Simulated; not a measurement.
Results of a calculation; reference values are marked as such.
Question: These are the eigenvalues of the occupied orbitals of an atom or ion with whole-number occupations (eV). Code: a radial shooting solver on a logarithmic mesh with Libxc functionals. Model: scalar-relativistic Kohn-Sham, BLYP, spin-unpolarised, spherical densities, finite nucleus; Fermi nuclear charge, rms radius of each element as measured or else 0.836 A^(1/3) + 0.57 fm.

| orbital | eigenvalue |
|---|---|
| 1s | -122197.7 |
| 2s | -23049.61 |
| 2p | -19020.94 |
| 3s | -5868.924 |
| 3p | -4755.828 |
| 3d | -3818.151 |
| 4s | -1522.417 |
| 4p | -1158.924 |
| 4d | -802.9227 |
| 4f | -429.5769 |
| 5s | -349.8039 |
| 5p | -236.0804 |
| 5d | -119.0503 |
| 6s | -62.1514 |
| 6p | -35.5822 |
| 5f | -15.0710 |

Which element is it, and in what charge state? The configuration may be excited.

Answer: Z = 94, plutonium, charge +2: Pu2+ in [Rn] 5f6. The list shows which subshells hold electrons but not how many an open one holds; the 1s level, -4490.7 hartree, gives Z - s = 94.8 by -(Z - s)^2/2, which with screening and relativity narrows Z to a few neighbours, and the depths of the outer levels then fix element, charge and occupations together.

The run behind this needed 0.17 s on one thread (processor not recorded).
